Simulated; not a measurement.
Program: an electronic-structure code.

The input (input.yaml):

```yaml
crystal:
  periodic: [false, false, false]
  atoms:
    - { symbol: Si, position_ang: [-0.030476, 0.691759, 0.029025] }
    - { symbol: H, position_ang: [0.709413, 1.957921, 0.161452] }
    - { symbol: F, position_ang: [0.993277, -0.485209, 0.479952] }
    - { symbol: O, position_ang: [-0.424934, 0.543256, -1.560299] }
    - { symbol: H, position_ang: [-1.194755, -0.017647, -1.733256] }
    - { symbol: O, position_ang: [-1.374135, 0.556435, 0.948595] }
    - { symbol: H, position_ang: [-1.260192, 0.066556, 1.795438] }
    - { symbol: "N", position_ang: [-0.439835, -1.074234, 3.049725] }
    - { symbol: H, position_ang: [0.424162, -1.423213, 2.611957] }
    - { symbol: H, position_ang: [-0.480724, -1.512024, 3.98021] }
magnetization:
  spin_polarized: true
  initial_magnetization: 1
basis:
  gaussian: { orbitals: "6-31G*" }
hamiltonian:
  xc: b3lyp
neb:
  order_check: false
  images: 3
  f_tol: 0.05
  max_iterations: 8
  climbing: false
  final_atoms:
    - { symbol: Si, position_ang: [-0.04479917, 0.50717621, -0.63997662] }
    - { symbol: H, position_ang: [0.43694583, 0.49967153, 3.3963918] }
    - { symbol: F, position_ang: [1.35380168, -0.26439214, -0.91238136] }
    - { symbol: O, position_ang: [-0.86053946, 0.49224052, -2.08768542] }
    - { symbol: H, position_ang: [-1.8198178, 0.41677794, -1.97008534] }
    - { symbol: O, position_ang: [-0.9831204, -0.25858216, 0.46784828] }
    - { symbol: H, position_ang: [-0.66616084, -0.24676462, 1.41659408] }
    - { symbol: "N", position_ang: [-0.1030576, -0.31252157, 3.10203995] }
    - { symbol: H, position_ang: [0.49197559, -1.128746, 3.23899235] }
  initial_path: idpp
```

Launched with:

```bash
$ dft run input.yaml --threads 2 --pin off --max-ram 3072MiB --backend cpu --events-out ev --progress --plain --runs-dir out
```

**Question.** What does the program answer?

**Answer.** The input was rejected before any iteration.

```
Error: invalid value for `neb.final_atoms`: lists 9 atoms but crystal.atoms has 10 — the final endpoint must contain the same atoms in the same order
```

The B3LYP/6-31G* path search behind this (10 atoms in its input) lasted 0.02 s of wall time on 2 threads of AMD EPYC 9R45 (Zen 5). The host was shared, so the time is rough. The program was a development build.
